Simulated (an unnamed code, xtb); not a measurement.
One start relaxed at several levels (xtb for GFN2-xTB, else the unnamed code in def2-TZVPD; the unnamed code runs restricted): [AlOCl2]−, start shape: pyramidal, angles summing to 284°.

```xyz
4

Al     0.2466     0.6215     0.4853
O     -0.1061     1.0896    -1.1013
Cl    -1.6333    -0.5719     0.7392
Cl     1.4928    -1.1391    -0.1230
```
Charge -1, spin multiplicity 1.

Bonds are judged by distance (1.2 times the sum of covalent radii, 1.32 for bridging hydrogen, 1.5 where pieces are held stiffly; atoms across a flat four-ring of two O, N, S or halogen bridges, and doubly bridged s-block atoms, are not joined).

```csv
level,first stationary point,lowering from it (kcal/mol),final structure,point group,Al–Cl bonds (Å),Al–O bonds (Å),lowest mode (cm⁻¹),"rough cost (core-s, shared machine)"
GFN2-xTB,minimum,0.0,"same bonds, planar with angles of 103°, 128° and 128°",C2v,2.124,1.585,149,-
B3LYP (VWN5)-D3(BJ),minimum,0.0,"same bonds, trigonal planar",C2v,2.178,1.623,158,100
```
